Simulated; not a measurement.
Relaxations of different proposals for one formula. CH4F2Si, drawn as C[SiH](F)F. Multiplicity 1 throughout.

Start A:

```xyz
8

C     -0.9917    -0.0098     0.0987
Si     0.8619    -0.0239    -0.1207
F      1.3896     1.5210    -0.5426
F      1.5951    -0.4937     1.3233
H     -1.3389    -1.0262     0.3763
H     -1.2633     0.7061     0.9013
H     -1.4738     0.2993    -0.8514
H      1.2211    -0.9728    -1.1849
```
Charge 0, spin multiplicity 1.

Calculation: B3LYP (VWN5)/def2-TZVP, restricted.

|  | start | first stationary point | final structure | point group; torsions H5-C1-Si2-F3 (°) | ΔE (kcal/mol) |
|---|---|---|---|---|---|
| A | torsions set: H5-C1-Si2-F3 = 180 deg | minimum | same bonds | Cs; -179 | 0.0 |
| B | torsions set: H5-C1-Si2-F3 = -60 deg | minimum | same bonds | Cs; -59 | 0.0 |
| C | force-field geometry of the drawing | minimum | same bonds | Cs; -59 | 0.0 |
| D | torsions set: H5-C1-Si2-F3 = 120 deg | first-order saddle (Cs; mode on H; against the end: another conformation, F–Si–C–H torsions 1/119/121° against 59/62/179°) | same bonds | Cs; 62 | 0.0 |
| E | torsions set: H5-C1-Si2-F3 = 0 deg | first-order saddle (Cs; mode on H; against the end: another conformation, F–Si–C–H torsions 1/119/121° against 59/62/179°) | same bonds | Cs; -59 | 0.0 |
| F | torsions set: H5-C1-Si2-F3 = 60 deg | minimum | same bonds | Cs; 62 | 0.0 |

A symmetric start tends to keep its symmetry and may stop on a saddle point; such points were followed down their imaginary modes. ΔE is the electronic energy of the final structure above the lowest one found. Bonds are judged by distance (1.2 times the sum of covalent radii, 1.32 for bridging hydrogen, 1.5 where pieces are held stiffly; atoms across a flat four-ring of two O, N, S or halogen bridges, and doubly bridged s-block atoms, are not joined). A few starts can't show that the lowest structure is among them.
